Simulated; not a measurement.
Consider the redistribution: `[PH2][SnH2][SH]` + `C[SiH2][GeH2][SH]` → `C[SiH2][GeH2][PH2]` + `[SH][SnH2][SH]`.

Calculated with an electronic-structure code (gas phase, PBE0-D4/def2-TZVP geometries, no zero-point term in ΔE). CCSD(T)/CBS is the MP2 limit (def2-TZVPP, def2-QZVPP) plus CCSD(T) − MP2 in def2-TZVPP, frozen cores. Elements past krypton have def2 core potentials. For Ge, Sn outer-core shells are correlated without core-valence functions, which leaves a few kJ/mol of doubt a bond. Scalar relativity is left out up to krypton. Each species was taken in one conformer, which may not be the lowest.

```json
{"species": "`[PH2][SnH2][SH]`", "CCSD(T)/CBS(def2) energy (Eh)": "-955.76196"}
{"species": "`C[SiH2][GeH2][SH]`", "CCSD(T)/CBS(def2) energy (Eh)": "-2805.86577"}
{"species": "`C[SiH2][GeH2][PH2]`", "CCSD(T)/CBS(def2) energy (Eh)": "-2749.60801"}
{"species": "`[SH][SnH2][SH]`", "CCSD(T)/CBS(def2) energy (Eh)": "-1012.02124"}
```

Work out ΔE.

ΔE = (-2749.60801) + (-1012.02124) − (-955.76196) − (-2805.86577) = -0.00152 Eh = -0.04 eV.

Largest T1 diagnostic among the species: 0.013.

Wall-clock times of runs on species here (7 to 13 atoms): PBE0-D4/def2-TZVPP single point (4 runs), 2.8 to 17 s each; CCSD(T)/def2-TZVPP single point (4 runs), 71 s to 12 min each. They ran on 2 to 4 threads of various AMD EPYC and Arm Neoverse processors (where recorded). Some hosts were shared, and the program was a development build.
